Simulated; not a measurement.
Polarisability of the radon ion Rn8+, [Xe] 4f14 5d10, at imaginary frequency. Method: scalar-relativistic Kohn-Sham, LDA (Slater exchange, Perdew-Wang correlation), spin-polarised, spherical densities, finite nucleus; Fermi nuclear charge, rms radius 5.6915 fm; computed with a radial shooting solver on a logarithmic mesh with Libxc functionals. Response by self-consistent Sternheimer equations with the Hartree and adiabatic LDA kernel, the relativistic mass of each level held fixed and spin-orbit coupling left out.

w (hartree)  alpha1(iw) (bohr^3)  alpha2(iw) (bohr^5)
0.00266                    1.522                2.345
0.0143                     1.522                2.345
0.0360                     1.522                2.344
0.0697                     1.521                2.342
0.118                      1.519                2.336
0.186                      1.516                2.324
0.280                      1.508                2.298
0.413                      1.493                2.248
0.605                      1.462                2.154
0.892                      1.399                1.994
1.35                       1.274                1.749
2.12                       1.042                1.417
3.59                      0.6874               0.9913
6.94                      0.3128               0.4921
17.5                     0.08405               0.1173

Static values: alpha1 = 1.522 bohr^3 (0.2255 angstrom^3; uncoupled 2.337), alpha2 = 2.345 bohr^5, alpha3 = 4.724 bohr^7. C6 = 5.746, C8 = 41.42, triple-dipole C9 = 6.301 atomic units. One-pole (London) frequency 4 C6 / (3 alpha1^2) = 3.308 hartree, against 5.397 for minus the highest occupied eigenvalue.

Run time: the run behind this took 3.1 s of wall time on one thread (processor not recorded).
